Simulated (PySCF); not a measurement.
Magnetic shielding above rings: a mixed set.

Definitions: NICS(0) = −σiso at the ring centroid; NICS(1) = −σiso and NICS(1)zz = −σzz at ±1 Å along the ring normal z. Level: GIAO PBE0/pcSseg-1 (PySCF, non-relativistic, gas phase) on the GFN2-xTB geometries, one conformer each. Atom numbers follow the mapped SMILES.

Question: Order these rings by mean NICS(1)zz, lowest (most negative) first (ppm).
A. ring C3–C4–C5–C7 in `[CH3:1][CH2:2][C:3]1=[CH:4][C@@H:5]([F:6])[CH2:7]1`
B. ring C3–S4–C5–P7–C8 in `[CH3:1][CH2:2][c:3]1[s:4][c:5]([CH3:6])[p:7][c:8]1[F:9]`
C. ring C3–C4–C5–C6 in `[CH2:1]=[N:2][C:3]1=[CH:4][CH2:5][CH2:6]1`
D. ring N2–C3–C4–C5–C6 in `[CH3:1][n:2]1[cH:3][cH:4][cH:5][cH:6]1`
E. ring Si3–O4–C5–C6–O8–Si9 in `[CH3:1][O:2][Si@H:3]1[O:4][CH2:5][C:6](=[O:7])[O:8][SiH2:9]1`
F. ring C4–C5–C6 in `[CH2:1]1[CH2:2][PH+:3]([CH:4]2[CH2:5][CH2:6]2)[CH2:7][CH2:8][S:9]1` (charge +1)
G. ring C5–C6–C7–C8–C9–Si10 in `[F:1][CH2:2][C@@H:3]([F:4])[C:5]1=[CH:6][CH:7]=[CH:8][CH2:9][SiH+:10]1` (charge +1)

Answer: D (-29.8), F (-23.3), B (-18.5), G (-3.0), C (-1.2), A (0.8), E (2.0).

```csv
SMILES,ring,NICS(0),NICS(1),NICS(1)zz,HOMA,rms pucker (Å),ring atoms with four or more neighbours
Cn1cccc1,5-membered ring with N; formal bonds all aromatic,-13.9,-11.0,-29.8,0.92,0.00,0
C1C[PH+](C2CC2)CCS1,3-membered carbocycle; formal bonds all single,-45.2,-9.2,-23.3,–,0.00,3
CCc1sc(C)pc1F,5-membered ring with P and S; formal bonds all aromatic,-10.9,-9.4,-18.5,0.70,0.00,0
FC[C@@H](F)C1=CC=CC[SiH+]1,"6-membered ring with Si; formal bonds 2 double, 4 single",1.2,-2.4,-3.0,–,0.01,1
C=NC1=CCC1,"4-membered carbocycle; formal bonds 1 double, 3 single",-1.4,-2.3,-1.2,–,0.00,2
CCC1=C[C@@H](F)C1,"4-membered carbocycle; formal bonds 1 double, 3 single",0.1,-3.0,0.8,–,0.02,2
CO[Si@H]1OCC(=O)O[SiH2]1,6-membered ring with 2 O and 2 Si; formal bonds all single,-0.5,-1.0,2.0,–,0.25,3
```

NICS(0) gives another order. The isotropic NICS(1) gives another order. HOMA uses Krygowski's 1993 parameters; it is left out where a ring has a four-coordinate atom, a triple bond, no multiple bond or a kind of bond without parameters. NICS(1) and NICS(1)zz are means over the two faces.

Time and hardware: 7 timed runs behind this (PBE0/pcSseg-1 NMR shielding; inputs of 13 to 23 atoms) took 15 s to 2.5 min of wall time each (median 60 s), on one thread of various Arm Neoverse and Intel Xeon processors (where recorded). Some hosts were shared with other jobs, which can slow a run.
